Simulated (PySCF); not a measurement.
C7H13NO.
Atom-mapped SMILES: `[CH3:1]/[CH:2]=[CH:3]\[CH2:4][CH2:5][NH:6][C:7]([CH3:8])=[O:9]` (hydrogens: H10, H11, H12 on C1; H13 on C2; H14 on C3; H15, H16 on C4; H17, H18 on C5; H19 on N6; H20, H21, H22 on C8)

Computed geometry: GFN2-xTB, gas phase.

Q: List the bond lengths, angles and torsions at this level.

A: 
| bond | length (bohr) | order |
| --- | --- | --- |
| C1–C2 | 2.821 | single |
| C2=C3 | 2.504 | double |
| C3–C4 | 2.834 | single |
| C4–C5 | 2.907 | single |
| C5–N6 | 2.727 | single |
| N6–C7 | 2.559 | single |
| C7–C8 | 2.865 | single |
| C7=O9 | 2.290 | double |
| C1–H10, C1–H11, C1–H12 | 2.057 | single |
| C2–H13 | 2.047 | single |
| C3–H14 | 2.046 | single |
| C4–H15, C4–H16 | 2.061 | single |
| C5–H17, C5–H18 | 2.066 | single |
| N6–H19 | 1.903 | single |
| C8–H20, C8–H21, C8–H22 | 2.054 | single |

Bonds in one row agree within 0.02 bohr and their mean is given. Orders are formal, as drawn. A selection of angles:
| angle | degrees |
| --- | --- |
| C1–C2–C3 | 127.0 |
| C2–C3–C4 | 126.2 |
| C3–C4–C5 | 111.6 |
| C4–C5–N6 | 112.1 |
| C5–N6–C7 | 122.6 |
| N6–C7–C8 | 113.5 |
| N6–C7–O9 | 122.9 |
| C8–C7–O9 | 123.6 |
| H19–N6–C5 | 117.3 |
| H19–N6–C7 | 119.6 |

Dihedral angles: C1–C2–C3–C4 1° (synperiplanar); C2–C3–C4–C5 90°; C3–C4–C5–N6 67° (synclinal); C4–C5–N6–C7 106° (anticlinal); C5–N6–C7–C8 -177° (antiperiplanar). The mirror-image conformer, all signs reversed, is as good.

Of the pairs four or more bonds apart, O9···H18 is among the closest relative to their van der Waals radii: 2.33 Å, 86 % of the sum of Bondi's values. The C–C distances run from 1.325 Å (C2=C3, drawn double) to 1.538 Å (C4–C5, drawn single), a spread of 0.213 Å. The 2 C–N bonds span 1.354 Å (N6–C7, drawn single) to 1.443 Å (C5–N6, drawn single), a spread of 0.089 Å. N6 (amide nitrogen) is planar (angles 122.6°, 119.6° and 117.3°, sum 359.5°, 0.05 Å off the plane of its three neighbours).

Point group: C1 (no symmetry element, even within 0.4 Å). Whether it is a minimum is left open (no frequencies). The numbers are those of one conformer.

The PBE0/pcSseg-1 NMR shielding run behind this (22 atoms in its input) took 38 s of wall time on one thread (processor not recorded).
